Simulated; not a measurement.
Reactions of CH2ClIO (`OC(Cl)I`).

Gas-phase electronic energies from the program, PBE0-D4/def2-TZVP geometries. CCSD(T)/CBS adds triple-zeta CCSD(T) − MP2 to the extrapolated MP2 energy (def2 sets, frozen cores). This one scheme is used for every species, atoms too. Functionals use def2-TZVPP. Open shells (•) are unrestricted, without spin–orbit coupling. Spin–orbit coupling would lower the free atoms: a little for C, Cl, O; strongly for I. Elements past krypton have def2 core potentials. Bonds to I are less sure, by a few kJ/mol each and by 10 to 20 or more in all where they break to atoms, as the def2 sets lack core-valence functions. One conformer a species, not always the lowest.

```csv
reaction,revPBE-D4 (kJ/mol),CCSD(T)/def2-SVP (kJ/mol),B2PLYP (kJ/mol),CCSD(T)/CBS(def2) (kJ/mol)
`OC(Cl)I` → `Cl[CH]I`• + `[OH]`•,403,400,398,415
`OC(Cl)I` → C• + Cl• + 2 H• + I• + O•,1903,1728,1846,1892
`OC(Cl)I` + H₂ → `ClCI` + H₂O,-65,-70,-85,-91
`OC(Cl)I` + HCl → `OC(Cl)Cl` + HI,9,-4,6,11
`OC(Cl)I` + H₂O → `OC(O)I` + HCl,-1,-31,-9,-2
`OC(Cl)I` + HCl → `ClC(Cl)I` + H₂O,22,44,22,12
`OC(Cl)I` + H₂O → `OC(O)Cl` + HI,4,-40,-8,3
```

Largest T1 diagnostic: 0.015, for `Cl[CH]I`•.

Wall-clock times of runs on species here (2 to 7 atoms): revPBE-D4/def2-TZVPP single point (12 runs), 0.1 to 2.4 s each; PBE0-D4/def2-TZVP vibrational analysis (12 runs), 0.15 s to 2 min each. They ran on 2 to 4 threads of various AMD EPYC, Arm Neoverse and Intel Xeon processors (where recorded). Some hosts were shared, and the program was a development build.
